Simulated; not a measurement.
The numbers below are computed, except where a source is named.
Lr+, 102 electrons, occupied as [Rn] 5f14 7s2.

Code: a radial shooting solver on a logarithmic mesh with Libxc functionals. Model: non-relativistic Kohn-Sham, exchange-only B88, spin-polarised, spherical densities, point nucleus; relativity is left out, which matters for an element this heavy.

Energy parts (hartree):
part                   energy
total             -33558.0873
kinetic            33558.0873
electron-nucleus  -79626.9526
Hartree            13030.7875
exchange            -520.0096

Orbitals (lengths in bohr, moments of r in powers of bohr; r(90%) holds 90 % of the orbital's charge):
orbital  occ.  eigenvalue (hartree)  r(90%)      <r^2>
1s          2             -4668.073  0.0261  0.0002874
2s          2             -828.3577  0.0935   0.004375
2p          6             -804.5542  0.0829   0.003202
3s          2             -216.5247   0.219    0.02591
3p          6             -204.5731   0.212    0.02350
3d         10             -182.2250   0.189    0.01759
4s          2             -57.83659   0.448     0.1119
4p          6             -52.09291   0.449     0.1110
4d         10             -41.31904   0.449     0.1071
4f         14             -26.20884   0.435    0.09435
5s          2             -12.88694   0.890     0.4469
5p          6             -10.50179   0.926     0.4784
5d         10              -6.23895    1.02     0.5670
5f         14              -1.11010    1.44      1.017
6s          2              -1.92052    2.05      2.313
6p          6              -1.26218    2.34      2.941
7s          2              -0.32880    5.49      16.26

The highest occupied level is 7s at -8.947 eV. The density falls to 0.001 e/bohr^3 at r = 5.03 bohr. Virial ratio -V/T = 2.00000. Summed over all electrons, <r^2> = 82.15 bohr^2, which gives a Langevin (diamagnetic) susceptibility term of -65.1 x 10^-6 cm^3/mol.

Cost: the run behind this took 0.25 s of wall time on one thread (processor not recorded).
